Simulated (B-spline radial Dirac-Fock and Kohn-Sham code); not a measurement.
**Subshell photoionisation cross sections of Sg against photon energy**

System: the Sg atom, configuration [Rn] 5f14 6d4 7s2 (predicted ground configuration).

Calculated with a radial finite-basis atomic code, using Dirac-Hartree-Slater photoionisation with all multipoles and Dirac-Fock thresholds. Values are in kb; a dash marks an energy below the computed threshold.

```tsv
hν (eV)	3s	3d3/2	4f7/2	5d3/2	6s
144	–	–	–	–	139
187	–	–	–	–	73.5
325	–	–	–	165	26.9
350	–	–	–	129	24.0
683	–	–	–	91.7	9.13
1030	–	–	1740	75.2	5.10
2050	–	–	341	32.5	1.85
2370	–	–	226	25.7	1.48
3590	–	–	63.3	12.0	0.770
3830	–	–	51.3	10.6	0.694
5660	–	66.8	13.6	4.55	0.364
6080	–	91.1	10.6	3.86	0.323
6170	–	87.6	10.0	3.73	0.315
7380	–	53.7	5.24	2.42	0.232
7930	–	43.9	4.01	2.03	0.205
18000	2.23	3.61	0.158	0.212	0.0469
26800	1.10	0.967	0.0293	0.0623	0.0218
35800	0.637	0.359	0.00833	0.0244	0.0122
55000	0.267	0.0796	0.00124	0.00576	0.00497
68800	0.166	0.0358	0.000456	0.00266	0.00306
79400	0.121	0.0214	0.000240	0.00161	0.00223
79700	0.120	0.0211	0.000236	0.00159	0.00221
```

At 79700 eV the multipoles beyond E1 give 2.6 % of 3s, 43.1 % of 3d3/2, 62.6 % of 4f7/2, 41.7 % of 5d3/2, 3.1 % of 6s.

Run: 16 s of CPU time on 1 thread of Neoverse-N1 (shared host), peak memory 0.56 GiB.
